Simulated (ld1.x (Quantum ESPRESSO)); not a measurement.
**LDA (PZ) RRKJ dataset for lead (Pb), scalar-relativistic all-electron reference.**

ld1.x (Quantum ESPRESSO) 7.5 was run on this input:

```
&input
   title='Pb', zed=82., rel=1, dft='PZ', iswitch=3,
   config='[Xe] 4f14 5d10 6s2 6p2',
   nld=3, rlderiv=2.90, eminld=-4.0, emaxld=5.0, deld=0.02
 /
 &inputp
   pseudotype=2, tm=.false., lloc=-1, rcloc=2.05,
   nlcc=.false.,
   file_pseudopw='Pb.UPF', file_wfcaegen='ae.wfc', file_wfcncgen='nc.wfc', file_beta='beta', file_chi='chi'
 /
3
6S  1  0   2.00   0.00  2.00  2.00  0.0
6P  2  1   2.00   0.00  2.65  2.65  0.0
5D  3  2  10.00   0.00  1.45  1.45  0.0
 &test
   configts(1)='5d10 6s2 6p2'
 /
```

Command:

```bash
ld1.x < Pb.in > Pb.out
```

Resulting log (shortened: banner, matrices, multipoles, cross overlaps and the repeated all-electron block are left out):

```
[... start of the log left out ...]
     s(1S/1S) =  1.000000  <r> =   0.0161  <r2> =    0.0004  r(max) =   0.0099
     s(2S/2S) =  1.000000  <r> =   0.0676  <r2> =    0.0054  r(max) =   0.0575
     s(2P/2P) =  1.000000  <r> =   0.0615  <r2> =    0.0046  r(max) =   0.0476
     s(3S/3S) =  1.000000  <r> =   0.1746  <r2> =    0.0349  r(max) =   0.1622
     s(3P/3P) =  1.000000  <r> =   0.1766  <r2> =    0.0362  r(max) =   0.1622
     s(4S/4S) =  1.000000  <r> =   0.3845  <r2> =    0.1668  r(max) =   0.3609
     s(4P/4P) =  1.000000  <r> =   0.4103  <r2> =    0.1912  r(max) =   0.3842
     s(3D/3D) =  1.000000  <r> =   0.1600  <r2> =    0.0299  r(max) =   0.1311
     s(5S/5S) =  1.000000  <r> =   0.8524  <r2> =    0.8144  r(max) =   0.7833
     s(5P/5P) =  1.000000  <r> =   0.9763  <r2> =    1.0758  r(max) =   0.8766
     s(4D/4D) =  1.000000  <r> =   0.4312  <r2> =    0.2146  r(max) =   0.3890
     s(4F/4F) =  1.000000  <r> =   0.4539  <r2> =    0.2468  r(max) =   0.3476
     s(5D/5D) =  1.000000  <r> =   1.3067  <r2> =    1.9925  r(max) =   1.0707
     s(6S/6S) =  1.000000  <r> =   2.3044  <r2> =    6.0362  r(max) =   1.9509
     s(6P/6P) =  1.000000  <r> =   3.3422  <r2> =   13.0358  r(max) =   2.6334

     ------------------------ End of All-electron run ------------------------

     --------------------- Generating NC pseudopotential ---------------------

      Generating local potential from pseudized AE potential:
      Matching radius rcloc =   2.0500

      Local pseudo, rcloc= 2.051 Estimated cut-off energy=     5.97 Ry
     Message from routine compute phi:
     negative determinant

      ld=  -0.051469 f2ae  0.915704 faenor  0.386394
           0        1282        1281   98.818096677748585

 %%%%%%%%%%%%%%%%%%%%%%%%%%%%%%%%%%%%%%%%%%%%%%%%%%%%%%%%%%%%%%%%%%%%%%%%%%%%%%
     Error in routine compute_chi (1):
     n is too large
 %%%%%%%%%%%%%%%%%%%%%%%%%%%%%%%%%%%%%%%%%%%%%%%%%%%%%%%%%%%%%%%%%%%%%%%%%%%%%%

     stopping ...
```

The run stopped because the Bessel-function wave could not be built (negative determinant in compute_phi), and the routine for χ then failed on it.

The run took about 0.63 s on one core of a shared server CPU.
